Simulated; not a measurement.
Relaxation of a periodic cell of 17 atoms, Si16P (host Si, host structure diamond, interstitial P), to a largest force component of 0.08 eV/Å in at most 25 steps.

Level of theory: DFT PBE, scalar-relativistic, plane waves, PAW. Settings: PAW set soft_1, cutoff 420 eV, k mesh 2x2x2, fermi-dirac smearing 0.02 eV, spin collinear.

```xyz
17
Lattice="0.0000 5.4300 5.4300 5.4300 0.0000 5.4300 5.4300 5.4300 0.0000" Properties=species:S:1:pos:R:3:forces:R:3
Si 0.000 0.000 0.000 0.08 0.08 -0.08
Si 1.357 1.357 1.357 -0.03 -0.03 0.12
Si 2.715 2.715 0.000 0.07 0.20 1.84
Si 4.072 4.072 1.357 0.30 0.23 -0.25
Si 2.715 0.000 2.715 0.04 0.13 -0.04
Si 4.072 1.357 4.072 -0.11 -0.03 0.03
Si 5.430 2.715 2.715 -1.49 0.12 -0.07
Si 6.787 4.072 4.072 -0.15 1.54 0.08
Si 0.000 2.715 2.715 0.17 0.04 -0.04
Si 1.357 4.072 4.072 -0.03 -0.14 0.03
Si 2.715 5.430 2.715 0.13 -2.12 -0.21
Si 4.072 6.787 4.072 2.22 -0.19 0.25
Si 2.715 2.715 5.430 0.04 0.04 -0.14
Si 4.072 4.072 6.787 -0.09 -0.09 0.09
Si 5.430 5.430 5.430 -0.25 -0.31 0.28
Si 6.787 6.787 6.787 -0.22 -0.08 -1.77
P 7.522 7.450 8.812 -0.68 0.61 -0.11
```

Q: Where does it end, and by what steps?

A: It converged. Limits of this set-up: coarse k mesh, a small cell, in which the defect meets its images. After 3 steps the energy has fallen by 0.689 eV; Si15 moved furthest, 0.28 Å.

```csv
step,energy less start (eV),largest force component (eV/Å),accepted
0,0.0000,2.220,yes
1,-0.4999,0.927,yes
2,-0.6681,0.099,yes
3,-0.6890,0.060,yes
```

```xyz
17
Lattice="0.0000 5.4300 5.4300 5.4300 0.0000 5.4300 5.4300 5.4300 0.0000" Properties=species:S:1:pos:R:3
Si 0.159 0.154 -0.155
Si 1.415 1.409 1.376
Si 2.787 2.785 0.085
Si 4.232 4.228 1.202
Si 2.667 0.021 2.767
Si 4.057 1.409 4.019
Si 5.348 2.784 2.645
Si 6.720 4.163 4.142
Si 0.026 2.661 2.767
Si 1.414 4.052 4.019
Si 2.787 5.344 2.644
Si 4.165 6.717 4.143
Si 2.666 2.661 5.407
Si 3.917 3.911 6.946
Si 5.272 5.268 5.589
Si 6.718 6.716 6.696
P 7.473 7.468 8.820
```

Run time: 80 s on 1 thread of Arm Neoverse V2, with other jobs on the host, peak memory 0.68 GiB.
